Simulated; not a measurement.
The bohrium ion Bh+, configuration [Rn] 5f14 6d4 7s2 (the NIST ground configuration). Method: scalar-relativistic Kohn-Sham, XLYP, spin-polarised, spherical densities, point nucleus; open shells are filled with parallel spins first (spin-orbit coupling, left out, can overturn this in heavy ions); computed with a radial shooting solver on a logarithmic mesh with Libxc functionals.

Normalised radial functions P(r) = r R(r), r in bohr:

r,6p up,6p down,6d up
0.0006411,0.0023,0.0023,0.0000
0.0007524,0.0029,0.0030,0.0000
0.0008759,0.0037,0.0038,0.0000
0.001028,0.0048,0.0048,0.0000
0.001197,0.0060,0.0061,0.0000
0.001404,0.0077,0.0078,0.0000
0.001635,0.0096,0.0098,0.0001
0.001918,0.0123,0.0124,0.0001
0.002233,0.0154,0.0156,0.0002
0.002621,0.0196,0.0198,0.0002
0.003051,0.0245,0.0248,0.0003
0.00358,0.0309,0.0313,0.0005
0.004168,0.0384,0.0389,0.0007
0.004891,0.0480,0.0486,0.0011
0.005694,0.0591,0.0598,0.0017
0.006682,0.0729,0.0738,0.0025
0.007779,0.0883,0.0894,0.0036
0.009129,0.1068,0.1081,0.0054
0.01063,0.1262,0.1277,0.0078
0.01247,0.1479,0.1497,0.0114
0.01464,0.1696,0.1716,0.0165
0.01704,0.1881,0.1904,0.0232
0.01999,0.2024,0.2049,0.0327
0.02328,0.2076,0.2101,0.0447
0.02732,0.1994,0.2019,0.0610
0.0318,0.1745,0.1766,0.0799
0.03732,0.1264,0.1279,0.1032
0.04344,0.0590,0.0597,0.1271
0.05098,-0.0311,-0.0315,0.1514
0.05935,-0.1254,-0.1269,0.1695
0.06965,-0.2160,-0.2186,0.1769
0.08108,-0.2715,-0.2748,0.1664
0.09515,-0.2729,-0.2762,0.1302
0.1108,-0.2039,-0.2064,0.0695
0.13,-0.0591,-0.0598,-0.0180
0.1513,0.1198,0.1214,-0.1111
0.1776,0.2951,0.2987,-0.1963
0.2067,0.3835,0.3882,-0.2389
0.2426,0.3381,0.3421,-0.2190
0.2824,0.1528,0.1544,-0.1299
0.3315,-0.1387,-0.1407,0.0223
0.389,-0.4176,-0.4229,0.1926
0.4528,-0.5534,-0.5600,0.3181
0.5314,-0.4786,-0.4835,0.3605
0.6186,-0.2023,-0.2032,0.2910
0.726,0.2168,0.2215,0.1125
0.8451,0.6146,0.6235,-0.1188
0.9918,0.9167,0.9266,-0.3731
1.155,1.0352,1.0416,-0.5784
1.355,0.9857,0.9852,-0.7231
1.577,0.8209,0.8145,-0.7801
1.851,0.5943,0.5855,-0.7606
2.155,0.3870,0.3796,-0.6827
2.529,0.2156,0.2113,-0.5612
2.944,0.1077,0.1060,-0.4312
3.455,0.0442,0.0439,-0.3000
4.022,0.0159,0.0161,-0.1949
4.72,0.0044,0.0046,-0.1121
5.494,0.0011,0.0011,-0.0595
6.448,0.0002,0.0002,-0.0263
7.506,0.0000,0.0000,-0.0103
8.809,0.0000,0.0000,-0.0032

6p up: eigenvalue -53.507 eV, 4 radial nodes at r = 0.0484, 0.137, 0.308, 0.670 bohr, <r> = 1.33 bohr, 90 % of the charge inside 1.91 bohr. 6p down: eigenvalue -51.893 eV, 4 radial nodes at r = 0.0484, 0.137, 0.308, 0.670 bohr, <r> = 1.32 bohr, 90 % of the charge inside 1.90 bohr. 6d up: eigenvalue -13.591 eV, 3 radial nodes at r = 0.126, 0.325, 0.784 bohr, <r> = 2.04 bohr, 90 % of the charge inside 3.10 bohr.

The run behind this took 0.45 s of wall time on one thread (processor not recorded).
